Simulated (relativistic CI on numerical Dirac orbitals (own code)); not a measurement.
## Electric-dipole lines of Sg33+

These numbers are calculated, not measured: Dirac-Coulomb-Breit CI, KLI orbitals optimised for each configuration, a model potential for QED, unscaled Slater integrals (own radial code, finite nucleus).

Configurations in the expansion (outside the closed core [Kr] 4d10 4f14): 5s²5p⁶5d⁵, 5s²5p⁶5d⁴5f, 5s²5p⁵5d⁶, 5s²5p⁶5d⁴5g, 5s²5p⁶5d⁴6s, 5s²5p⁵5d⁵5f, 5s5p⁶5d⁶, 5s²5p⁶5d³5f6s, 5s²5p⁶5d⁴6p, 5s²5p⁵5d⁵5g, 5s5p⁶5d⁵5f, 5s²5p⁶5d³6s6p, 5s²5p⁶5d⁴6d, 5s²5p⁶5d⁴7s, 5s²5p⁶5d³6s², 5s²5p⁶5d²5f6s², 5s²5p⁶5d²5g6s², 5s²5p⁵5d³5f6s², 5p⁶5d⁷, 5p⁵5d⁸, 5p⁵5d⁷5f. Double excitations out of closed p, d and f shells are left out; levels of such configurations are missing from the list, as are those of other unlisted configurations, and high levels can miss mixing partners. These lack a partner that the ground configuration has and come out too high: 5s²5p⁵5d⁵5g.

| λ vac (nm) | Lower | Upper | A (s⁻¹) | gf | Branching (%) |
| --- | --- | --- | --- | --- | --- |
| 5.1770 | 5s²5p⁶5d⁵ ²H11/2 [4] | 5s²5p⁶5d⁴5f ²H°11/2 [357] | 7.69e+11 | 3.71e+00 | 18.6 |
| 5.1851 | 5s²5p⁶5d⁵ ²H11/2 [4] | 5s²5p⁶5d⁴5f ²I°13/2 [354] | 8.38e+11 | 4.73e+00 | 99.4 |
| 5.1858 | 5s²5p⁶5d⁵ ⁴G7/2 [3] | 5s²5p⁶5d⁴5f ²G°9/2 [349] | 2.42e+12 | 9.74e+00 | 38.2 |
| 5.1908 | 5s²5p⁶5d⁵ ⁴D3/2 [5] | 5s²5p⁶5d⁴5f ²D°3/2 [353] | 1.69e+12 | 2.73e+00 | 47.9 |
| 5.1967 | 5s²5p⁶5d⁵ ⁶S5/2 [2] | 5s²5p⁶5d⁴5f ⁴D°7/2 [319] | 1.72e+12 | 5.59e+00 | 46.2 |
| 5.1980 | 5s²5p⁶5d⁵ ²D5/2 [7] | 5s²5p⁶5d⁴5f ²F°7/2 [365] | 2.97e+12 | 9.62e+00 | 58.5 |
| 5.2060 | 5s²5p⁶5d⁵ ²H11/2 [4] | 5s²5p⁶5d⁴5f ²I°13/2 [347] | 5.72e+12 | 3.25e+01 | 100.0 |
| 5.2078 | 5s²5p⁶5d⁵ ²F7/2 [8] | 5s²5p⁶5d⁴5f ²G°9/2 [371] | 5.76e+12 | 2.34e+01 | 92.5 |
| 5.2100 | 5s²5p⁶5d⁵ ²G9/2 [6] | 5s²5p⁶5d⁴5f ²H°11/2 [357] | 3.37e+12 | 1.64e+01 | 81.3 |
| 5.2129 | 5s²5p⁶5d⁵ ⁶S5/2 [2] | 5s²5p⁶5d⁴5f ²D°3/2 [315] | 2.60e+12 | 4.23e+00 | 75.8 |
| 5.2138 | 5s²5p⁶5d⁵ ²D5/2 [1] | 5s²5p⁶5d⁴5f ²D°5/2 [186] | 6.56e+12 | 1.60e+01 | 100.0 |
| 5.2153 | 5s²5p⁶5d⁵ ⁴G7/2 [3] | 5s²5p⁶5d⁴5f ²F°7/2 [337] | 1.68e+12 | 5.47e+00 | 50.1 |
| 5.2161 | 5s²5p⁶5d⁵ ⁶S5/2 [2] | 5s²5p⁶5d⁴5f ²F°5/2 [314] | 1.72e+12 | 4.22e+00 | 43.8 |
| 5.2173 | 5s²5p⁶5d⁵ ²G9/2 [6] | 5s²5p⁶5d⁴5f ⁴H°11/2 [355] | 1.91e+12 | 9.36e+00 | 80.9 |
| 5.2207 | 5s²5p⁶5d⁵ ²D3/2 [10] | 5s²5p⁶5d⁴5f ²F°5/2 [399] | 2.62e+12 | 6.41e+00 | 63.0 |
| 5.2219 | 5s²5p⁶5d⁵ ⁴P1/2 [9] | 5s²5p⁶5d⁴5f ²P°1/2 [367] | 4.85e+12 | 3.96e+00 | 89.3 |
| 5.2242 | 5s²5p⁶5d⁵ ²F7/2 [8] | 5s²5p⁶5d⁴5f ²F°7/2 [365] | 1.58e+12 | 5.18e+00 | 31.2 |
| 5.2262 | 5s²5p⁶5d⁵ ⁴G7/2 [3] | 5s²5p⁶5d⁴5f ²D°5/2 [332] | 1.19e+12 | 2.93e+00 | 51.7 |
| 5.2295 | 5s²5p⁶5d⁵ ²D5/2 [1] | 5s²5p⁶5d⁴5f ⁴D°7/2 [182] | 5.54e+12 | 1.82e+01 | 99.6 |
| 5.2328 | 5s²5p⁶5d⁵ ²G9/2 [6] | 5s²5p⁶5d⁴5f ²G°9/2 [349] | 3.32e+12 | 1.36e+01 | 52.6 |
| 5.2340 | 5s²5p⁶5d⁵ ²D5/2 [7] | 5s²5p⁶5d⁴5f ²D°5/2 [359] | 1.66e+12 | 4.09e+00 | 47.9 |
| 5.2362 | 5s²5p⁶5d⁵ ²D5/2 [1] | 5s²5p⁶5d⁴5f ²D°3/2 [180] | 2.71e+12 | 4.45e+00 | 97.6 |
| 5.2393 | 5s²5p⁶5d⁵ ²D3/2 [10] | 5s²5p⁶5d⁴5f ²F°5/2 [391] | 2.63e+12 | 6.49e+00 | 80.1 |
| 5.2412 | 5s²5p⁶5d⁵ ⁴G7/2 [3] | 5s²5p⁶5d⁴5f ²G°7/2 [331] | 1.34e+12 | 4.43e+00 | 37.0 |
| 5.2420 | 5s²5p⁶5d⁵ ²D5/2 [1] | 5s²5p⁶5d⁴5f ²D°3/2 [178] | 2.88e+12 | 4.74e+00 | 98.6 |
| 5.2568 | 5s²5p⁶5d⁵ ⁴G7/2 [3] | 5s²5p⁶5d⁴5f ²F°5/2 [325] | 1.63e+12 | 4.06e+00 | 42.6 |
| 5.2579 | 5s²5p⁶5d⁵ ⁴D3/2 [5] | 5s²5p⁶5d⁴5f ⁴D°5/2 [329] | 3.14e+12 | 7.80e+00 | 76.8 |
| 5.2580 | 5s²5p⁶5d⁵ ⁶S5/2 [2] | 5s²5p⁶5d⁴5f ²F°5/2 [305] | 3.19e+12 | 7.94e+00 | 69.2 |
| 5.2710 | 5s²5p⁶5d⁵ ²D5/2 [7] | 5s²5p⁶5d⁴5f ²F°7/2 [345] | 9.57e+11 | 3.19e+00 | 51.5 |
| 5.2793 | 5s²5p⁶5d⁵ ⁴G7/2 [3] | 5s²5p⁶5d⁴5f ⁴F°9/2 [318] | 1.95e+12 | 8.14e+00 | 61.8 |
| 5.2813 | 5s²5p⁶5d⁵ ²D5/2 [7] | 5s²5p⁶5d⁴5f ²F°7/2 [339] | 8.42e+11 | 2.82e+00 | 46.0 |
| 5.2848 | 5s²5p⁶5d⁵ ²H11/2 [4] | 5s²5p⁶5d⁴5f ²H°11/2 [322] | 4.45e+12 | 2.24e+01 | 86.6 |
| 5.2853 | 5s²5p⁶5d⁵ ⁴G7/2 [3] | 5s²5p⁶5d⁴5f ⁴F°9/2 [317] | 9.77e+11 | 4.09e+00 | 50.8 |
| 5.2892 | 5s²5p⁶5d⁵ ²G9/2 [6] | 5s²5p⁶5d⁴5f ²G°7/2 [331] | 7.87e+11 | 2.64e+00 | 21.7 |
| 5.2935 | 5s²5p⁶5d⁵ ²H11/2 [4] | 5s²5p⁶5d⁴5f ⁴F°9/2 [318] | 6.62e+11 | 2.78e+00 | 21.0 |
| 5.2963 | 5s²5p⁶5d⁵ ⁴G7/2 [3] | 5s²5p⁶5d⁴5f ²F°5/2 [314] | 1.12e+12 | 2.84e+00 | 28.6 |
| 5.3124 | 5s²5p⁶5d⁵ ²D3/2 [10] | 5s²5p⁶5d⁴5f ²D°3/2 [377] | 4.11e+12 | 6.96e+00 | 88.8 |
| 5.3192 | 5s²5p⁶5d⁵ ²F7/2 [8] | 5s²5p⁶5d⁴5f ²F°7/2 [336] | 9.13e+11 | 3.10e+00 | 44.4 |
| 5.3192 | 5s²5p⁶5d⁵ ²G9/2 [6] | 5s²5p⁶5d⁴5f ²H°11/2 [322] | 6.78e+11 | 3.45e+00 | 13.2 |
| 5.3249 | 5s²5p⁶5d⁵ ²G9/2 [6] | 5s²5p⁶5d⁴5f ⁴D°7/2 [319] | 9.88e+11 | 3.36e+00 | 26.5 |
| 5.5106 | 5s²5p⁶5d⁵ ⁶S5/2 [11] | 5s²5p⁶5d⁴5f ⁴F°7/2 [394] | 1.25e+12 | 4.56e+00 | 42.2 |
| 5.5991 | 5s²5p⁶5d⁵ ⁴G9/2 [14] | 5s²5p⁶5d⁴5f ⁴F°7/2 [394] | 1.33e+12 | 4.98e+00 | 44.7 |
| 5.6405 | 5s²5p⁶5d⁵ ⁶S5/2 [2] | 5s²5p⁶5d⁴5f ²F°7/2 [217] | 5.48e+11 | 2.09e+00 | 41.8 |
| 6.1043 | 5s²5p⁶5d⁵ ²I13/2 [15] | 5s²5p⁶5d⁴5f ²H°11/2 [299] | 9.41e+11 | 6.31e+00 | 52.6 |
| 6.3730 | 5s²5p⁶5d⁵ ²H11/2 [4] | 5s²5p⁶5d⁴5f ²K°13/2 [117] | 2.62e+11 | 2.23e+00 | 99.9 |

Terms are leading LS components. Brackets give the number of a level in order of energy, since labels repeat. The list gives strong lines, with weight on those to low levels, without lines whose two gauges differ by over a factor of 2.5, among the lowest 400 of 10734 levels, so that lines to higher ones, which can be the strongest, are missing. Levels whose partners in the same complex of configurations lie outside the list can be far off, and so can their lines. Rates are taken at the computed energies, electric ones in the length gauge.

At this charge energies of transitions that change n are usually good to better than 1 %, and those within a shell (Δn = 0) to a few per cent. Terms inside the open d or f shell come out 10 to 20 % too wide with unscaled integrals.

LS names give the leading component of a level, which can be under half, so a name can repeat, a term be missing and a line seem to break the LS rules.

The run behind this needed 17 s on one thread of Arm Neoverse V1. The host was shared with other jobs, which can slow a run.
